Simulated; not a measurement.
The gradient vanishes at this geometry of SeCl4 (point group C4v).

```xyz
5

Se     0.0000     0.0000     0.5325
Cl     2.1348     0.0000    -0.1332
Cl     0.0000     2.1348    -0.1332
Cl    -2.1348     0.0000    -0.1332
Cl     0.0000    -2.1348    -0.1332
```
Charge 0, spin multiplicity 1.

Minimum or saddle, according to PBE0-D3(BJ)/def2-TZVP, restricted?

First-order saddle, 75i cm⁻¹. Modes (cm⁻¹): 75i, 209, 215, 215, 238, 278, 356, 356, 372. The lowest imaginary mode moves mainly Cl2, Cl3, Cl4, Cl5. Stepping along it and relaxing lowers the energy by 43.7 kJ/mol: the bonds are kept, in a shape that is four-coordinate with largest angles of 176° and 102° (that point against this one: Cl–Se 2.14/2.32 against 2.24 Å; sorted bond angles differing by up to 43°), and the point group is then C2v (minimum). The finite-difference Hessian keeps the D3 coordination weights fixed.
